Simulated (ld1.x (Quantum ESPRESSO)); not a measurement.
# PBEsol PAW dataset for Ac (Z = 89), non-relativistic all-electron reference.

```json
{"Element": "Ac", "Generator": "ld1.x (Quantum ESPRESSO) 7.5", "Type": "PAW", "Functional": "PBEsol", "Relativity": "non-relativistic", "Frozen core": "[Xe] 4f14 5d10", "Valence charge": "11", "Reference configuration": "5f0 6s2 6p6 6d1 7s1.75 7p0 (charge +0.25)", "Partial waves": "6s (bound): rcut 2.25, rcutus 2.65 bohr; 7s (bound): rcut 2.25, rcutus 2.65 bohr; 6p (bound): rcut 2.85, rcutus 3.45 bohr; 7p (bound, empty): rcut 2.85, rcutus 3.45 bohr; 6d (bound): rcut 3.70, rcutus 4.60 bohr; 6d channel at 0.45 Ry: rcut 3.70, rcutus 4.60 bohr; 5f (bound, empty): rcut 1.40, rcutus 1.50 bohr; 5f channel at 0.75 Ry: rcut 1.40, rcutus 1.50 bohr", "Local potential": "all-electron potential smoothed inside 3.05 bohr (lloc = -1)", "Core correction": "Bessel-smoothed model core, default radius (core density twice the valence density)", "Augmentation charge": "PSQ, inside the norm-conserving radii"}
```

Task: Does this generation succeed?

Result: No. ld1.x (Quantum ESPRESSO) 7.5 stopped with "new_paw_hamiltonian: negative rho": the spherical valence density built from the smooth waves and the augmentation charge turned negative at some radius.

A run of the calculation behind this lasted 0.16 s of wall time on one thread (processor not recorded).
